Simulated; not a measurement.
A set of 12 reactions (group exchange), with CCSD(T)/CBS values in kJ/mol:

```csv
reaction,ΔE
`BN[SiH2][SiH3]` + `C=C` → `BN[SiH2]C=C` + SiH₄,-11.8
`[SiH3][GeH2][GeH2][SiH2][GeH3]` + GeH₄ → `[GeH3][SiH2][GeH2][GeH3]` + `[SiH3][GeH3]`,8.7
`BBC` + `[SiH3]CS` → `BB(C)C[SiH3]` + H₂S,-75.4
`[OH][Ga]([OH])[F]` + `CC` → `C[CH2][Ga]([OH])[F]` + H₂O,54.3
`C[SiH]([SiH3])[AsH2]` + `C=CNC` → `C=C([SiH3])NC` + `C[SiH2][AsH2]`,13.2
`[CH3][AlH][Te][SiH3]` + `CC` → `CC[Te][SiH3]` + `[CH3][AlH2]`,171.5
`OBCCO` + `N=CO` → `N=C(O)CCO` + `BO`,17.1
`F[SiH]1[SiH2]S1` + `C#CCC[SiH3]` → `[SiH3][SiH]1[SiH2]S1` + `C#CCCF`,189.2
`NB(O)F` + `C=C[SiH3]` → `NB(F)/C=C/[SiH3]` + H₂O,90.9
`CO[SiH](N)N` + `C=N` → `N=C[SiH](N)N` + CH₃OH,118.4
`C=C[Si](O)(O)F` + `C=C` → `C=C[Si](O)(O)C=C` + H–F,153.0
`B[Se][SiH2]Cl` + `CBN` → `BCBN` + `Cl[SiH2][SeH]`,77.6
```

Computed with an electronic-structure code on PBE0-D4/def2-TZVP structures; ΔE is electronic, products minus reactants. CCSD(T)/CBS adds triple-zeta CCSD(T) − MP2 to the extrapolated MP2 energy (def2 sets, frozen cores). This one scheme is used for every species. DFT in def2-TZVPP. B3LYP here is the variant with VWN-RPA as its local correlation; programs differ in this. def2 core potentials past Kr. For As, Ga, Ge, Se, Te outer-core shells are correlated without core-valence functions, which leaves a few kJ/mol of doubt a bond. Scalar relativity is left out up to krypton. Each species was taken in one conformer, which may not be the lowest.

Q: Give the mean, mean absolute and largest difference (level minus CCSD(T)/CBS, kJ/mol) for: PBE-D4, r2SCAN-D4, B3LYP-D4, ωB97X-V, PBE, PBE0, B3LYP, MP2/def2-TZVPP, SCS-MP2/def2-TZVPP, CCSD(T)/def2-TZVPP, HF/def2-QZVPP, SCS-MP2/def2-QZVPP, HF/CBS(def2), MP2/CBS(def2). (An estimate is asked.)

A: Computed: 
```tsv
level	mean	mean absolute	largest
PBE-D4	-1.8	6.9	-25.4
r2SCAN-D4	2.2	4.3	10.0
B3LYP-D4	0.8	3.2	-9.5
ωB97X-V	0.6	3.8	10.5
PBE	-0.3	7.6	-24.4
PBE0	1.0	6.8	-18.6
B3LYP	3.2	6.9	15.7
MP2/def2-TZVPP	1.0	4.9	11.3
SCS-MP2/def2-TZVPP	1.7	4.7	16.4
CCSD(T)/def2-TZVPP	0.6	2.3	10.7
HF/def2-QZVPP	8.4	12.9	33.7
SCS-MP2/def2-QZVPP	1.5	4.3	11.2
HF/CBS(def2)	8.4	13.0	34.0
MP2/CBS(def2)	0.5	3.7	13.6
```

The largest T1 diagnostic in the set is 0.014, for `[OH][Ga]([OH])[F]` (customary mark 0.02).

CCSD(T)/CBS is a level of theory with its own doubt, and the functionals carry their triple-zeta basis error, so these figures describe this set and don't rank the functionals.

Wall times of runs on species here (2 to 17 atoms): PBE-D4/def2-TZVPP single point (45 runs), 0.2 to 16 s each on 2 to 4 threads, plus one NVIDIA H100 GPU for 4 of the runs; B3LYP-D4/def2-TZVPP single point (45 runs), 0.25 to 16 s each on 2 to 4 threads, plus one NVIDIA H100 GPU for 4 of the runs; PBE0-D4/def2-TZVP relaxation (45 runs), 0.6 s to 3 min each on 2 to 4 threads, plus one NVIDIA H100 GPU for 4 of the runs; PBE0-D4/def2-TZVP vibrational analysis (33 runs), 0.8 s to 5.2 min each on 2 to 4 threads, plus one NVIDIA H100 GPU for one of the runs. They ran on various AMD EPYC, Arm Neoverse and Intel Xeon processors (where recorded). Some hosts and some GPUs were shared, so the times are rough. The program was a development build.
